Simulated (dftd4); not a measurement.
C$_{7}$H$_{7}$, charge +1, singlet, geometry from GFN2-xTB (a state made from the parent by changing its charge); D4 for r2scan (dftd4 4.2.0).

Input for dftd4:
```
$ dftd4 mol.xyz --func r2scan --charge 1 --json dftd4.json --noedisp --property

# file mol.xyz
14

C      2.30568446    -0.18865821     0.13656519
C      0.81824653    -0.06151433     0.05191609
C      0.21688631     1.18866724    -0.00318613
C     -1.18860959     1.34119294    -0.08926102
C     -1.73139022     0.13989875    -0.10564639
C     -1.38516625    -1.13397187    -0.06419041
C      0.02335585    -1.20311481     0.02106662
H      2.69063443    -0.63797570    -0.77785743
H      2.77990310     0.77774649     0.27219905
H      2.58491984    -0.83776798     0.96362105
H      0.79345558     2.10312363     0.01662329
H     -1.65430724     2.30984961    -0.13117355
H     -2.00156267    -2.01517283    -0.08769711
H      0.45291422    -2.19480151     0.06070089
```

It wrote (shortened):

```
                    ____  _____ _____     ____  _  _
      -------------|  _ \|  ___|_   _|---|  _ \| || |------------
     |             | | | | |_    | | ___ | | | | || |_           |
     |             | |_| |  _|   | ||___|| |_| |__   _|          |
     |             |____/|_|     |_|     |____/   |_|            |
     |             ===================================           |
     |            E. Caldeweyher, S. Ehlert & S. Grimme          |
     |          Mulliken Center for Theoretical Chemistry        |
     |                    University of Bonn                     |
      -----------------------------------------------------------

Rational (Becke-Johnson) damping: r2scan-D4-ATM
---------------------
  s6         1.0000
  s8         0.6019
  s9         1.0000
  a1         0.5156
  a2         5.7734
 alp        16.0000
--------------------

Atomic data, radii in Ångström:
------------------------------------------------------
   Z          R(cov)      r4/r2   hardness         EN
------------------------------------------------------
   6 C        1.0000     1.6431     0.4220     2.5500
   1 H        0.4267     1.0622     0.4726     2.2000
------------------------------------------------------

Atomic reference systems (in atomic units):
----------------------------------------------------------------------------
   Z        #      CN     q+Z       C6(AA)   #      CN     q+Z       C6(AA)
----------------------------------------------------------------------------
   6 C      1  0.0000  6.0000      49.3833   2  0.9189  5.8288      52.1688
            3  1.9079  5.8579      35.6972   4  2.8312  5.7775      35.8445
            5  3.7487  5.7435      28.6317   6  2.9183  5.8956      32.2504
            7  0.8556  6.2103      25.6194
   1 H      1  0.0000  1.0000       7.6362   2  0.8942  1.0000       3.0374
----------------------------------------------------------------------------

Atomic properties (in atomic units):
----------------------------------------------------------------------------
     #    Z              CN          q      C6(AA)        C8(AA)   alpha(0)
----------------------------------------------------------------------------
     1    6 C        3.7592    -0.1421     26.0465      753.3110     7.3633
     2    6 C        2.9551    -0.0036     29.6184      856.6164     8.8985
     3    6 C        3.0306    -0.0315     30.2781      875.6948     8.9980
     4    6 C        2.8998    -0.0135     29.8846      864.3145     8.9350
     5    6 C        2.2140     0.0357     30.2396      874.5816     8.8873
     6    6 C        2.8998    -0.0137     29.8900      864.4710     8.9358
     7    6 C        3.0328    -0.0327     30.3065      876.5180     9.0021
     8    1 H        0.9246     0.1655      1.2919       15.6164     1.7774
     9    1 H        0.9251     0.1618      1.3145       15.8900     1.7929
    10    1 H        0.9248     0.1645      1.2976       15.6858     1.7814
    11    1 H        0.9255     0.1680      1.2764       15.4299     1.7668
    12    1 H        0.9260     0.1866      1.1688       14.1292     1.6906
    13    1 H        0.9260     0.1866      1.1688       14.1285     1.6906
    14    1 H        0.9255     0.1683      1.2741       15.4021     1.7652
----------------------------------------------------------------------------

Molecular properties (in atomic units):
----------------------------------------
 molecular C6                2097.9712
 molecular C8               53559.2731
----------------------------------------

Dispersion energy:      -3.0019623725474E-03 Eh

[Info] JSON dump of results written to 'dftd4.json'
```
